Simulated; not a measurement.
C₂H₇Al, charge -2, singlet, at a GFN2-xTB geometry of the parent state (such geometries of metal compounds can be far from the true shape) (a state made from the parent by changing its charge) (a gas-phase anion, which may not be bound at this level); B3LYP/6-31G** run with an electronic-structure code.

Here is a job for the program.
Input:
```yaml
crystal:
  periodic: [false, false, false]
  atoms:
    - {symbol: Al, position_ang: [0.72979096, -0.11447531, -0.08457774]}
    - {symbol: C, position_ang: [-0.72047631, -1.52848099, 0.40299154]}
    - {symbol: H, position_ang: [-0.32993588, -2.55612122, 0.33806958]}
    - {symbol: H, position_ang: [-1.60409967, -1.51079989, -0.25270682]}
    - {symbol: H, position_ang: [-1.11329866, -1.43071967, 1.42773765]}
    - {symbol: C, position_ang: [-0.27281966, 1.71143823, -0.11954513]}
    - {symbol: H, position_ang: [0.37240532, 2.52707988, -0.48175300]}
    - {symbol: H, position_ang: [-0.63344015, 2.04226083, 0.86761268]}
    - {symbol: H, position_ang: [-1.15679819, 1.72654885, -0.77482892]}
    - {symbol: H, position_ang: [0.93766048, -0.40781324, -1.72529904]}
basis:
  gaussian:
    orbitals: 6-31G__.json
hamiltonian:
  xc: b3lyp
total_charge: -2
```
The basis file holds 6-31G** in the JSON format of the Basis Set Exchange.

Task: Predict the main parts of the log of this run.

Result: 
```
Functional definition: B3LYP
927 factors; their error is unknown
mean field evaluation 1: about -8778.5819 eV, gradient 1.7e1 eV
mean field evaluation 2: about -8779.0597 eV, gradient 1.4e1 eV
mean field evaluation 4: about -8779.7593 eV, gradient 8.4e-1 eV
mean field evaluation 8: about -8779.7998 eV, gradient 2.4e-1 eV
mean field evaluation 16: about -8779.7999 eV, gradient 4.9e-5 eV
mean field -8779.79991414 eV, -322.6516956825 hartree, gradient 4.9e-5 eV, S^2 0.000000; 0 other end points of the search recorded, 0 dependent functions left out
reference -8779.80018419 eV, -322.6517056068 hartree; 17, 17 occupied and 67, 67 virtual orbitals, 927 factors
Total energy: -8779.80018419 eV, -322.6517056068 hartree
```
